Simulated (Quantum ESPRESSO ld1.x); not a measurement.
Q: Isoelectronic series with 44 electrons, all held in the configuration [Kr] 4d7 5s1, which need not be the ground one along the series. Calculated with ld1.x of Quantum ESPRESSO 7.5: scalar-relativistic Kohn-Sham, LDA (Slater exchange, Perdew-Wang correlation), spin-polarised, spherical densities, point nucleus; open shells are filled with parallel spins first. Total energies (hartree) and orbital eigenvalues (hartree) (* marks an orbital that is empty in some or all of the ions):

ion,E (hartree),5s down*,4d down,5s up,4d up,4p down
Ru,-4526.3423,-0.13537,-0.15377,-0.18254,-0.22375,-1.66591
Te8+,-6768.8907,-4.07636,-6.00855,-4.18573,-6.13932,-8.80050
Nd16+,-9525.148,-11.1496,-16.4881,-11.3088,-16.6686,-20.6846
Er24+,-12820.892,-21.1869,-31.1852,-21.3944,-31.4136,-36.9709
Po40+,-21185.876,-50.5784,-73.0450,-50.8826,-73.3689,-82.9231
U48+,-26368.603,-70.3741,-100.237,-70.7274,-100.610,-112.837
Fm56+,-32333.332,-94.0494,-131.656,-94.4525,-132.080,-147.605

Estimate the row of Os32+.

A: E (hartree) -16691.823; 5s down* -34.2713; 4d down -50.0370; 5s up -34.5270; 4d up -50.3129; 4p down -57.6830.

Cost: 8 timed runs behind this took 0.74 to 0.9 s of wall time each (median 0.82 s), on one thread (processor not recorded).
